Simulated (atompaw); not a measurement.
# Before and after: PAW (atompaw) potential for Th (Z = 90)

* Element: Th (Z = 90)
* Generator: atompaw 4.2.0.5
* Type: PAW
* Functional: PBE
* Relativity: scalar-relativistic
* Frozen core: [Rn]
* Valence charge: 4
* Reference configuration: 5f0 6d2 7s0 7p0 (charge +2)
* Partial waves: 7s (bound, empty): rc 3.00 bohr; 7s channel at -0.5 Ry: rc 3.00 bohr; 7p (bound, empty): rc 3.00 bohr; 7p channel at -0.35 Ry: rc 3.00 bohr; 6d (bound): rc 3.00 bohr; 6d channel at 0.75 Ry: rc 2.90 bohr; 5f (bound, empty): rc 1.85 bohr; 5f channel at 0.3 Ry: rc 1.85 bohr
* Local potential: vpsmatchnc scheme with l = 4 at 1 Ry, radius 2.00 bohr
* Core correction: smooth core density matched at 1.55 bohr
* Augmentation charge: besselshape compensation charge, radius 2.45 bohr; PAW radius 3.00 bohr; waves and projectors: custom polynom2 7 10 vanderbiltortho

Change: all radii scaled by about 1.30 (s 3.90, p 3.90, d 3.90, f 2.40 bohr); local potential vpsmatchnc scheme with l = 4 at 1 Ry, radius 2.60 bohr; augmentation besselshape compensation charge, radius 3.18 bohr; PAW radius 3.90 bohr; waves and projectors: custom polynom2 7 10 vanderbiltortho; core correction smooth core density matched at 2.02 bohr.

Cutoffs: the cutoffs (Ry, on a coarse ladder) from which the occupation-weighted sum of valence levels, in a spherical-Bessel basis at the reference potential, stays within 10 and 1 mRy of its value at 400 Ry; they do not see the model core or the augmentation charge, which bear on the density cutoff.

Q: What does the change do?

A: The potential gets softer (12 Ry and 45 Ry → 8 Ry and 18 Ry); both files keep a bound ghost (d, p, s). A larger radius leaves more room for a smooth pseudo-wave, so fewer plane waves are needed.

```tsv
quantity	base	changed
cutoff, loose	12 Ry	8 Ry
cutoff, tight	45 Ry	18 Ry
bound ghosts	s, p, d	s, p, d
lowest overlap eigenvalue by channel	s 0.21, p 0.66, d 0.90, f 0.91	s 0.60, p 0.95, d 0.92, f 0.96
```

Base: The cutoffs count occupied waves only; the empty 5f level needs 25 Ry at the loose tolerance. Changed file: The cutoffs count occupied waves only; the empty 5f level needs 25 Ry at the loose tolerance. A true bound ghost makes a file unfit for plane-wave use even where its test errors are small: the radial tests pick states by their node count and pass the ghost by. The cutoffs see the waves, projectors and local potential, not the compensation charge or the core.

Of two timed runs behind this, the shorter took 7.3 s of wall time and the longer 7.7 s, on one thread (processor not recorded).
